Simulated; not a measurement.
Neutral moscovium, configuration [Rn] 5f14 6d8 7s2 7p5 (a chosen configuration; the ground configuration is not known).

Method: scalar-relativistic Kohn-Sham, SCAN, spin-polarised, spherical densities, finite nucleus; open shells are filled with parallel spins first (spin-orbit coupling, left out, can overturn this in heavy ions); meta-GGA in the generalised Kohn-Sham scheme; Fermi nuclear charge, rms radius 6.1 fm (estimated from 0.836 A^(1/3) + 0.57 fm); computed with a radial shooting solver on a logarithmic mesh with Libxc functionals.

Energy parts (eV):
| part | energy |
|---|---|
| total | -1372344.42 |
| kinetic | 1862582.70 |
| electron-nucleus | -3697476.96 |
| Hartree | 482104.97 |
| exchange-correlation | -19555.13 |

Orbitals (lengths in bohr, moments of r in powers of bohr; <r^-3> diverges for s and p1/2; r(max) is where P^2 peaks):
orbital  occ.  eigenvalue (eV)  <r^-3>      <r^2>   <1/r>    r(max)
1s up       1        -207057.5       -  0.0001275   201.3  0.004875
1s down     1        -207057.4       -  0.0001275   201.3  0.004875
2s up       1        -42794.59       -   0.001845   47.52   0.03244
2s down     1        -42794.50       -   0.001845   47.52   0.03244
2p up       3        -31487.20  132500   0.001988   32.57   0.03068
2p down     3        -31487.09  132500   0.001988   32.57   0.03068
3s up       1        -11577.96       -    0.01208   16.77   0.09451
3s down     1        -11577.90       -    0.01208   16.77   0.09451
3p up       3        -8568.067   35340    0.01490   12.77    0.1041
3p down     3        -8567.998   35340    0.01490   12.77    0.1041
3d up       5        -6840.276    2962    0.01283   11.41   0.08667
3d down     5        -6840.175    2962    0.01283   11.41   0.08667
4s up       1        -3374.543       -    0.05395   7.295    0.2100
4s down     1        -3374.383       -    0.05395   7.294    0.2100
4p up       3        -2401.216   10390    0.06961   5.830    0.2373
4p down     3        -2401.108   10390    0.06961   5.830    0.2373
4d up       5        -1741.953   825.3    0.07534   5.192    0.2404
4d down     5        -1741.819   825.3    0.07534   5.192    0.2404
4f up       7        -1145.253   193.3    0.06771   4.816    0.2025
4f down     7        -1145.109   193.3    0.06771   4.817    0.2025
5s up       1        -910.8530       -     0.2066   3.454    0.4173
5s down     1        -910.4866       -     0.2067   3.454    0.4173
5p up       3        -586.1068    3013     0.2800   2.797    0.4820
5p down     3        -585.8841    3010     0.2801   2.796    0.4821
5d up       5        -342.6888   215.1     0.3561   2.398    0.5282
5d down     5        -342.4913   215.1     0.3557   2.398    0.5284
5f up       7        -122.0097   38.35     0.4956   1.976    0.5755
5f down     7        -121.6182   38.46     0.4935   1.979    0.5754
6s up       1        -185.0722       -     0.8302   1.597    0.8193
6s down     1        -183.9048       -     0.8279   1.603    0.8187
6p up       3         -95.1286   640.9      1.280   1.229    0.9933
6p down     3         -93.6381   640.2      1.288   1.227    0.9920
6d up       5         -29.3348   31.84      2.275  0.9118     1.231
6d down     3         -28.2331   31.27      2.292  0.9060     1.236
7s up       1         -23.2622       -      4.449  0.6507     1.769
7s down     1         -22.6711       -      4.241  0.6662     1.751
7p up       3          -6.8402   71.39      9.388  0.4358     2.430
7p down     2          -5.5585   69.25      10.34  0.4225     2.499

The highest occupied level is 7p down at -5.559 eV. The density falls to 0.001 e/bohr^3 at r = 4.93 bohr. The spin density at the nucleus is -371.6 e/bohr^3 (1s -5.0, 2s -4.4, 3s 5.1, 4s 25.7, 5s 14.9, 6s -192.2, 7s -215.6).

The calculation behind this needed 0.44 s of wall time on one thread (processor not recorded).
